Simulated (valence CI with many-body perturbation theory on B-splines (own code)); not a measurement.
## Hyperfine factors and g values of Es⁶⁸⁺

Computed by configuration interaction combined with many-body perturbation theory (CI+MBPT): three valence electrons over a frozen Dirac-Fock core [Ar] 3d10, a basis of 11 s, 11 p, 9 d, 7 f, 5 g, 2 h, 1 i functions for each j, with the one-electron correlation potential Σ1, the two-electron term Σ2, the three-electron term Σ3, Breit, model QED; selected CI, second order for the rest (own B-spline code, finite nucleus).

The last digits are not significant, and no measured levels were compared; by estimate large intervals hold to a few tenths of a per cent, small ones and those within an open d or f shell to about a per cent.

A/g_I is the dipole constant over the nuclear g factor μ/I (μ in nuclear magnetons, uniformly magnetised nucleus), B/Q the quadrupole constant per barn. Both hold the static response of the core; the bare values leave it out. Large factors of s and p1/2 electrons are usually good to 5 to 10 %; those of open d and f shells near neutrality can be off by tens of per cent, and small factors of p3/2, d and f electrons come from cancelling terms and can be off by a factor of two or in sign, in half-filled shells by more. B is blank for J = 1/2, where it vanishes, and for nearly pure S terms. Energies count from the lowest level.

Levels are named by their leading jj configuration (3d3/2^4 stands for four electrons in 3d with j = 3/2), which in mixed levels can hold well under half, so a name can repeat and another be missing. Letters in brackets count levels of one name in rising energy.

| Level | E (Ry) | g | A/g_I (MHz) | A/g_I bare | B/Q (MHz/b) | B/Q bare |
| --- | --- | --- | --- | --- | --- | --- |
| (4s^2 4p1/2) J=1/2 | 0.000 | 0.650 | 3260000 | 3180000 |  |  |
| (4s 4p1/2^2) J=1/2 | 12.482 | 2.053 | 8750000 | 8530000 |  |  |
| (4s^2 4p3/2) J=3/2 | 34.795 | 1.323 | 191000 | 184000 | 424000 | 414000 |
| (4s 4p1/2 4p3/2) J=3/2 [a] | 45.659 | 1.623 | 1760000 | 1710000 | 347000 | 339000 |
| (4s 4p1/2 4p3/2) J=5/2 | 46.650 | 1.330 | 2510000 | 2440000 | 371000 | 363000 |
| (4s 4p1/2 4p3/2) J=3/2 [b] | 47.921 | 1.009 | 200000 | 194000 | 206000 | 202000 |
| (4s 4p1/2 4p3/2) J=1/2 | 48.120 | 1.293 | -3660000 | -3570000 |  |  |
| (4s^2 4d3/2) J=3/2 | 53.599 | 0.800 | 71500 | 72700 | 79900 | 79300 |
| (4s^2 4d5/2) J=5/2 | 60.288 | 1.193 | 56000 | 56300 | 77800 | 76600 |
| (4p1/2^2 4p3/2) J=3/2 | 60.322 | 1.310 | 219000 | 212000 | 400000 | 390000 |
| (4s 4p1/2 4d3/2) J=3/2 [a] | 63.507 | 0.512 | -720000 | -699000 | 78200 | 77200 |
| (4s 4p1/2 4d3/2) J=5/2 | 64.456 | 1.015 | 2440000 | 2380000 | 51700 | 51800 |
| (4s 4p1/2 4d3/2) J=1/2 | 65.903 | 0.420 | -3840000 | -3740000 |  |  |
| (4s 4p1/2 4d3/2) J=3/2 [b] | 66.191 | 1.245 | 2380000 | 2320000 | 52700 | 51900 |
| (4s 4p1/2 4d5/2) J=5/2 [a] | 71.289 | 1.357 | 797000 | 779000 | 75700 | 74500 |
| (4s 4p1/2 4d5/2) J=7/2 | 72.056 | 1.232 | 1730000 | 1680000 | 36000 | 35800 |
| (4s 4p1/2 4d5/2) J=5/2 [b] | 72.707 | 1.032 | -17200 | -14200 | 80600 | 79200 |
| (4s 4p1/2 4d5/2) J=3/2 | 72.881 | 1.115 | -2260000 | -2200000 | 39200 | 38700 |
| (4p1/2^2 4d3/2) J=3/2 | 77.806 | 0.782 | 97000 | 95100 | 78500 | 77900 |
| (4s^2 4f5/2) J=5/2 | 79.325 | 0.848 | 15000 | 17200 | 26400 | 23900 |
| (4s 4p3/2^2) J=5/2 | 80.986 | 1.444 | 1910000 | 1860000 | 57700 | 56400 |
| (4s^2 4f7/2) J=7/2 | 81.530 | 1.136 | 28900 | 29800 | 27100 | 23100 |
| (4s 4p3/2^2) J=1/2 | 82.864 | 1.954 | 8790000 | 8570000 |  |  |
| (4s 4p3/2^2) J=3/2 | 83.200 | 1.191 | -1520000 | -1490000 | -46200 | -45300 |
| (4p1/2^2 4d5/2) J=5/2 | 85.432 | 1.188 | 1100 | 4990 | 64800 | 63800 |
| (4s 4p1/2 4f5/2) J=5/2 [a] | 90.224 | 0.702 | -510000 | -495000 | 23400 | 21000 |
| (4s 4p1/2 4f5/2) J=7/2 | 91.022 | 0.993 | 1690000 | 1650000 | -9710 | -11300 |
| (4s 4p1/2 4f5/2) J=5/2 [b] | 91.530 | 1.060 | 1180000 | 1150000 | 46700 | 44300 |
| (4s 4p1/2 4f5/2) J=3/2 | 91.584 | 0.647 | -2360000 | -2300000 | 804 | -244 |
| (4s 4p1/2 4f7/2) J=7/2 [a] | 92.602 | 1.220 | 392000 | 384000 | 19500 | 15700 |
| (4s 4p1/2 4f7/2) J=9/2 | 93.419 | 1.180 | 1340000 | 1310000 | -21400 | -24300 |
| (4s 4p1/2 4f7/2) J=7/2 [b] | 93.689 | 1.053 | 46200 | 47300 | 53600 | 49500 |
| (4s 4p1/2 4f7/2) J=5/2 | 93.859 | 1.063 | -1610000 | -1570000 | 329 | -2180 |
| (4p1/2 4p3/2^2) J=3/2 | 94.633 | 1.446 | -393000 | -384000 | 15300 | 14900 |
| (4p1/2 4p3/2^2) J=5/2 | 94.768 | 1.181 | 850000 | 826000 | 13100 | 12900 |
| (4p1/2 4p3/2^2) J=1/2 | 95.675 | 0.655 | 3290000 | 3200000 |  |  |
| (4s 4p3/2 4d3/2) J=3/2 [a] | 99.252 | 1.277 | 941000 | 916000 | -1710 | -2370 |
| (4s 4p3/2 4d3/2) J=1/2 [a] | 99.275 | 2.219 | 4130000 | 4020000 |  |  |
| (4s 4p3/2 4d3/2) J=5/2 [a] | 99.318 | 1.226 | 1210000 | 1180000 | 171000 | 166000 |
| (4s 4p3/2 4d3/2) J=7/2 | 99.752 | 1.215 | 1360000 | 1330000 | 477000 | 467000 |

Time and hardware: the run behind this needed 2.1 min on one thread of Arm Neoverse V1. The host was shared with other jobs, which can slow a run.
